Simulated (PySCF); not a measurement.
Computed IR spectrum (relative IR intensity) of a molecule C2H4BFO2. Geometry: PBE-D3(BJ)/def2-SVP. Other conformers were not sampled. Computed with PBE-D3(BJ)/def2-SVP run with PySCF 2.14.0. No scaling factor is applied to the harmonic values.

ν (cm⁻¹): 173 (w), 240 (m), 626 (vw), 764 (vw), 861 (w), 925 (w), 986 (w), 1080 (m), 1121 (w), 1130 (m), 1152 (w), 1238 (vw), 1297 (w), 1373 (w), 1420 (m), 1494 (vs), 2984 (w), 2995 (vw), 3061 (w), 3719 (w) (against the strongest line: vs over 80 %, s over 45 %, m over 15 %, w over 4 %, vw less)

Q: Identify the compound among the candidates.
A) O[C@@H]1COB1F
B) CB(F)C(=O)O
C) FB1COCO1
D) CC1OB(F)O1

A: A, O[C@@H]1COB1F
